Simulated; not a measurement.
Task: Calculated with a radial shooting solver on a logarithmic mesh with Libxc functionals: non-relativistic Kohn-Sham, exchange-only LDA, spin-unpolarised, spherical densities, point nucleus. Response by self-consistent Sternheimer equations with the Hartree and adiabatic exchange-only LDA kernel. Estimate the static dipole polarisabilities of Xe2+ ([Kr] 4d10 5s2 5p4) and Xe+ ([Kr] 4d10 5s2 5p5) and the C6 coefficients of the three pairs.

Result: alpha = 13.62 and 19.30 bohr^3; C6 = 99.10 (Xe2+-Xe2+), 129.7 (Xe2+-Xe+), 170.6 (Xe+-Xe+) hartree bohr^6.

Timing: of two timed runs behind this, the shorter took 0.55 s of wall time and the longer 0.56 s, on one thread (processor not recorded).
